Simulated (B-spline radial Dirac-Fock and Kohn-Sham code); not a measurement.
Magnetic form factor of the 4f shell of Am³⁹⁺

System: americium as Am³⁹⁺ in the configuration 1s2 2s2 2p6 3s2 3p6 3d10 4s2 4p6 4d10 4f10.

Input of the calculation (task.json; shells as n, l, electrons):

```json
{"items": [{
  "Z": 95,
  "q": 39,
  "cfg": [[1, 0, 2], [2, 0, 2], [2, 1, 6], [3, 0, 2], [3, 1, 6], [3, 2, 10], [4, 0, 2], [4, 1, 6], [4, 2, 10], [4, 3, 10]],
  "A": 243,
  "rrms": 5.9048,
  "do": ["scatter"],
  "s": [0.0, 0.05, 0.1, 0.15, 0.2, 0.25, 0.3, 0.35, 0.4, 0.45, 0.5, 0.6, 0.7, 0.8, 0.9, 1.0, 1.1, 1.2, 1.4, 1.6, 1.8, 2.0, 2.5, 3.0, 3.5, 4.0, 5.0, 6.0],
  "pz": [0, 0.1, 0.2, 0.3, 0.4, 0.5, 0.6, 0.8, 1.0, 1.2, 1.4, 1.6, 1.8, 2.0, 2.5, 3.0, 4.0, 5.0, 7.0, 10.0, 15.0, 20.0, 30.0, 40.0, 60.0, 100.0],
  "hv_scatter": [5000, 8047.8, 10000, 30000, 50000, 100000, 200000, 1000000]
}]}
```

Command: `python xray_run.py task.json out`

These are calculated numbers from a radial finite-basis atomic code; the model is Dirac-Fock densities. ⟨j_K⟩ is the integral of the 4f radial density with the spherical Bessel function j_K(4πsr), s = sin θ/λ.

Hund's rules give S = 2, L = 6, J = 8 for 4f10, so g = 1.250, and the dipole approximation is F = ⟨j0⟩ + C₂⟨j2⟩ with C₂ = (2 − g)/g = 0.600.

| s (Å⁻¹) | ⟨j0⟩ | ⟨j2⟩ | ⟨j4⟩ | ⟨j6⟩ | F (dipole) |
| --- | --- | --- | --- | --- | --- |
| 0 | 1.0000 | 0.0000 | 0.0000 | 0.0000 | 1.0000 |
| 0.05 | 0.9980 | 0.0008 | 0.0000 | 0.0000 | 0.9985 |
| 0.1 | 0.9921 | 0.0032 | 0.0000 | 0.0000 | 0.9940 |
| 0.15 | 0.9823 | 0.0070 | 0.0000 | 0.0000 | 0.9866 |
| 0.2 | 0.9688 | 0.0124 | 0.0001 | 0.0000 | 0.9762 |
| 0.25 | 0.9516 | 0.0191 | 0.0001 | 0.0000 | 0.9631 |
| 0.3 | 0.9311 | 0.0272 | 0.0003 | 0.0000 | 0.9474 |
| 0.35 | 0.9074 | 0.0363 | 0.0005 | 0.0000 | 0.9292 |
| 0.4 | 0.8807 | 0.0465 | 0.0009 | 0.0000 | 0.9086 |
| 0.45 | 0.8514 | 0.0575 | 0.0014 | 0.0000 | 0.8859 |
| 0.5 | 0.8198 | 0.0691 | 0.0021 | 0.0000 | 0.8613 |
| 0.6 | 0.7508 | 0.0938 | 0.0042 | 0.0001 | 0.8071 |
| 0.7 | 0.6763 | 0.1192 | 0.0073 | 0.0003 | 0.7478 |
| 0.8 | 0.5990 | 0.1438 | 0.0115 | 0.0006 | 0.6853 |
| 0.9 | 0.5214 | 0.1667 | 0.0170 | 0.0011 | 0.6214 |
| 1 | 0.4455 | 0.1867 | 0.0236 | 0.0019 | 0.5575 |
| 1.1 | 0.3732 | 0.2032 | 0.0313 | 0.0030 | 0.4951 |
| 1.2 | 0.3059 | 0.2157 | 0.0398 | 0.0045 | 0.4354 |
| 1.4 | 0.1900 | 0.2284 | 0.0584 | 0.0090 | 0.3270 |
| 1.6 | 0.1012 | 0.2258 | 0.0769 | 0.0154 | 0.2366 |

Radial moments of the shell: ⟨r²⟩ = 0.1075, ⟨r⁴⟩ = 0.01878, ⟨r⁶⟩ = 0.004874 in powers of bohr.
